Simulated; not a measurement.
Values are calculated unless marked as measured or tabulated.
Ac62+, configuration [Ar] 3d9 (the NIST ground configuration).

Code: a radial shooting solver on a logarithmic mesh with Libxc functionals. Model: Dirac Kohn-Sham, LDA (Slater exchange, Perdew-Wang correlation), spin-unpolarised, spherical densities, finite nucleus; open shells fill j = l - 1/2 first; Fermi nuclear charge, rms radius 5.6697 fm.

Energy parts (hartree):
total: -22305.9853
kinetic: 27359.7592
electron-nucleus: -52710.5377
Hartree: 3329.2092
exchange-correlation: -284.4161

Orbitals (lengths in bohr, moments of r in powers of bohr; <r^-3> diverges for s and p1/2):
\begin{tabular}{lrrrrrr}
orbital & occ. & eigenvalue (hartree) & <1/r> & <r^2> & <r^-3> & <r^4> \\ \hline
1s1/2 & 2 & -4068.109 & 115.5 & 0.0002877 & - & 2.339e-07 \\
2s1/2 & 2 & -867.1616 & 29.10 & 0.004235 & - & 0.00003181 \\
2p1/2 & 2 & -842.3021 & 29.07 & 0.002931 & - & 0.00001828 \\
2p3/2 & 4 & -722.1645 & 22.00 & 0.004083 & 31560 & 0.00003262 \\
3s1/2 & 2 & -314.7753 & 10.92 & 0.02618 & - & 0.001026 \\
3p1/2 & 2 & -303.8866 & 10.83 & 0.02342 & - & 0.0008606 \\
3p3/2 & 4 & -274.7648 & 8.965 & 0.02881 & 8258 & 0.001274 \\
3d3/2 & 4 & -257.9191 & 8.841 & 0.02139 & 1474 & 0.0007805 \\
3d5/2 & 5 & -251.7495 & 8.451 & 0.02280 & 1158 & 0.0008739 \\
\end{tabular}

The highest occupied level is 3d5/2 at -6850.5 eV. For comparison, the ionisation energy in NIST's Atomic Spectra Database is 6923 eV (theoretical). In exact Kohn-Sham theory the highest level is minus the ionisation energy, but local and semilocal functionals leave it too shallow, through self-interaction and a potential that decays too fast; potentials with the right tail come closer. Summed over all electrons, <r^2> = 0.4452 bohr^2, which gives a Langevin (diamagnetic) susceptibility term of -0.353 x 10^-6 cm^3/mol.

Beside tabulated values, note that spin-unpolarised runs miss the spin-polarisation part of the exchange energy of open shells.

Timing: the calculation behind this took 0.05 s (wall time) on one thread (processor not recorded).
